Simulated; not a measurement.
Species: Se2+. Configuration: [Ar] 3d9.5 4s2 4p2 5s0.5 (fractional occupations, a model configuration). Calculated with a radial shooting solver on a logarithmic mesh with Libxc functionals: Dirac Kohn-Sham, BLYP, spin-unpolarised, spherical densities, point nucleus; open shells fill j = l - 1/2 first.

Radial electron density D(r) = 4 pi r^2 rho(r):

| r (bohr) | D(r) (e/bohr) |
|---|---|
| 0.003501 | 3.832 |
| 0.004043 | 4.881 |
| 0.004669 | 6.183 |
| 0.005393 | 7.780 |
| 0.006228 | 9.716 |
| 0.007135 | 11.89 |
| 0.00824 | 14.58 |
| 0.009517 | 17.67 |
| 0.01099 | 21.14 |
| 0.01269 | 24.91 |
| 0.01466 | 28.84 |
| 0.01693 | 32.74 |
| 0.01955 | 36.33 |
| 0.02258 | 39.31 |
| 0.02608 | 41.37 |
| 0.03012 | 42.24 |
| 0.03478 | 41.83 |
| 0.04017 | 40.29 |
| 0.04639 | 38.04 |
| 0.05357 | 35.84 |
| 0.06187 | 34.54 |
| 0.07145 | 34.93 |
| 0.08252 | 37.34 |
| 0.0953 | 41.39 |
| 0.1101 | 45.87 |
| 0.1271 | 49.06 |
| 0.1456 | 49.42 |
| 0.1682 | 46.27 |
| 0.1942 | 40.18 |
| 0.2243 | 33.18 |
| 0.2591 | 27.89 |
| 0.2992 | 26.10 |
| 0.3455 | 27.74 |
| 0.399 | 30.83 |
| 0.4608 | 32.61 |
| 0.5322 | 31.20 |
| 0.6146 | 26.52 |
| 0.7098 | 20.03 |
| 0.8198 | 13.70 |
| 0.9467 | 8.904 |
| 1.093 | 5.996 |
| 1.263 | 4.515 |
| 1.458 | 3.715 |
| 1.684 | 3.031 |
| 1.945 | 2.269 |
| 2.246 | 1.509 |
| 2.594 | 0.9066 |
| 2.972 | 0.5419 |
| 3.432 | 0.3329 |
| 3.964 | 0.2216 |
| 4.578 | 0.1446 |
| 5.287 | 0.08184 |
| 6.106 | 0.03698 |
| 7.052 | 0.01268 |
| 8.144 | 0.003171 |
| 9.405 | 0.0005560 |

D(r) has 3 maxima, at r = 0.0308, 0.139, 0.468 bohr, and minima at 0.0649, 0.297 bohr, inside which lie 2.10, 10.97 electrons.

The calculation behind this took 0.1 s of wall time on one thread of Arm Neoverse V2. The host was shared with other jobs, which can slow a run.
